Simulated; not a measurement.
Gas-phase electronic energies from the program, PBE0-D4/def2-TZVP geometries. CBS: MP2 limit from def2 TZ/QZ plus the TZ coupled-cluster correction, frozen cores. One conformer a species, not always the lowest. Close contacts that the SMILES don't draw, and that count in the energies: Cl···Al 2.56 Å in `C[CH]([AlH2])B(O)Cl`.

Reaction (ligand exchange at a B–C bond): `C[CH]([AlH2])B(O)Cl` + `O=C/C=C\O` → `O[B-]1(Cl)OC=CC=[O+]1` + `C[CH2][AlH2]`

| level | ΔE (eV) |
| --- | --- |
| CCSD/def2-TZVPP | -0.89 |
| CCSD(T)/def2-TZVPP | -0.83 |

What does CCSD(T)/CBS give? (An estimate is asked.)

The program gave: -0.81 eV. The listed levels differ from it by -0.08, -0.02 eV.

Largest T1 diagnostic among the species: 0.018.

From PBE to PBE0 (25 % exact exchange), in def2-TZVPP and without D4, ΔE moves by −0.14 eV. In def2-TZVPP, CCSD(T) changes the Hartree–Fock value by +0.34 eV (the triples alone add +0.06 eV) and MP2 changes it by +0.39 eV.

CCSD(T)/CBS has its own doubt, a few kJ/mol and more with outer-core shells, so smaller differences from it don't rank the levels.

Wall-clock times of runs on species here: PBE0-D4/def2-TZVP vibrational analysis (3 runs), 58 s to 2.8 min each. They ran on 2 to 8 threads of AMD EPYC 7B13 (where recorded). Some shared hosts; development build.
